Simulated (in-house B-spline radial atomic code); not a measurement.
## Ionising Md⁷⁺ with different functionals

Computed with a B-spline radial code for spherical atoms: four-component Dirac-Coulomb Hamiltonian, Fermi nucleus of rms radius 5.89206 fm, spin-restricted, spherical fractional occupations for the functionals. The ionisation energy is the difference of two self-consistent energies, [Rn] 5f8 → [Rn] 5f7, without Breit or QED terms; ε is the level of the shell that loses the electron (mean over j). The electron is taken from both j subshells in proportion to 2j + 1, so the result is a j average, not the step between ground levels.

Hybrids are left out here: with spherical fractional occupations of an open shell their exact exchange keeps a self-interaction that integer-occupation calculations don't have.

```csv
method,rung,ΔSCF (eV),-ε(5f) (eV)
LDA VWN5,LDA,120.99,110.44
relativistic LDA,LDA,121.26,110.69
LDA PW92,LDA,120.98,110.43
LDA exchange-only,LDA,118.93,108.40
PBE,GGA,120.74,110.18
PBEsol,GGA,120.77,110.21
BLYP,GGA,120.40,109.85
RPBE,GGA,120.70,110.14
PW91,GGA,120.82,110.26
BP86,GGA,120.82,110.26
AM05,GGA,120.82,110.26
OLYP,GGA,121.48,110.88
```

(1) How do they compare with the NIST value?

Answers

(1) NIST lists 115 eV ± 2.1 (tabulated theory, ground level to ground level). Errors run from +3.83 to +6.38 eV. The correlated functionals all miss on the same side by more than they spread, so the cause is common to them (Breit-QED terms, spin polarisation, the choice among j levels, multiplet and fine-structure energies, or a listed next ion that isn't the cheapest removal here) and closeness doesn't rank the functionals.

Run times: 12 timed runs behind this took 2.5 to 2.8 s of wall time each (median 2.6 s), on one thread (processor not recorded).
